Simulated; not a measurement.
Trial structure: SbF2 (intended: SMILES [F][Sb][F]), every atom displaced at random, sigma 0.10 A.

```xyz
3

Sb     0.8379     0.4121     0.3557
F     -0.6496     0.9573    -1.1779
F     -0.1883    -1.3694     0.8222
```
Charge 0, spin multiplicity 2.

Task: What does the optimisation end at, by PBE/def2-TZVP with def2 ECPs, unrestricted as run?

Result: After 5 energy evaluations the energy has fallen by 18.1 kcal/mol and the intended bonds are there. The end point (C2v): minimum.

Final geometry:
```xyz
3

Sb     0.7197     0.3788     0.2880
F     -0.5617     0.8949    -1.0660
F     -0.1580    -1.2738     0.7780
```

At the end point <S²> = 0.75. Spin–orbit coupling is left out, which matters for heavy atoms. Bonds are judged by distance (1.2 times the sum of covalent radii, 1.32 for bridging hydrogen, 1.5 where pieces are held stiffly; atoms across a flat four-ring of two O, N, S or halogen bridges, and doubly bridged s-block atoms, are not joined).
